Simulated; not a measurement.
`[CH3][Sb]([CH3])[CH3]` + H₂O → `[CH3][Sb]([CH3])[OH]` + CH₄  (formal hydrolysis of the Sb–C bond)

Isolated molecules relaxed with PBE0-D4/def2-TZVP; ΔE leaves out vibrations. CCSD(T)/CBS is the MP2 limit (def2-TZVPP, def2-QZVPP) plus CCSD(T) − MP2 in def2-TZVPP, frozen cores. This one scheme is used for every species. Functionals use def2-TZVPP. def2 core potentials past Kr. For Sb outer-core shells are correlated without core-valence functions, which leaves a few kJ/mol of doubt a bond. One conformer a species, not always the lowest.

Question: Is it downhill or uphill in electronic energy at CCSD(T)/CBS, and by how much? (An estimate is asked.)

Answer: Computed: Downhill: ΔE = -9.5 kcal/mol.

Question: What do these levels give: r2SCAN-D4, ωB97M-V, HF/def2-TZVPP, CCSD/def2-TZVPP, SCS-MP2/def2-QZVPP, HF/CBS(def2)? (An estimate is asked.)

Answer: the program gave: r2SCAN-D4 -12.1, ωB97M-V -10.7, HF/def2-TZVPP -12.2, CCSD/def2-TZVPP -9.2, SCS-MP2/def2-QZVPP -10.3, HF/CBS(def2) -12.8 kcal/mol.

Largest T1 diagnostic among the species: 0.013.

The D4 term adds +1.2 kcal/mol with B3LYP and +0.7 kcal/mol with PBE0; it sums over pairs of atoms, weighted by their polarisabilities, and B3LYP, whose exchange is more repulsive, gets the larger term. From PBE to PBE0 (25 % exact exchange), in def2-TZVPP and without D4, ΔE moves by +1.4 kcal/mol.

B3LYP here is the variant with VWN-RPA as its local correlation; programs differ in this.

Wall-clock times of runs on species here (3 to 13 atoms): B97M-V/def2-TZVPP single point (3 runs), 0.55 to 5.5 s each; r2SCAN-D4/def2-TZVPP single point (4 runs), 0.45 to 3.8 s each; wB97M-V/def2-TZVPP single point (4 runs), 0.55 to 9 s each; CCSD(T)/def2-TZVPP single point (4 runs), 0.3 s to 2.6 min each. They ran on 2 to 4 threads of Arm Neoverse V2 or Intel Xeon Platinum 8488C (where recorded). Some hosts were shared, so the times are rough. The program was a development build.
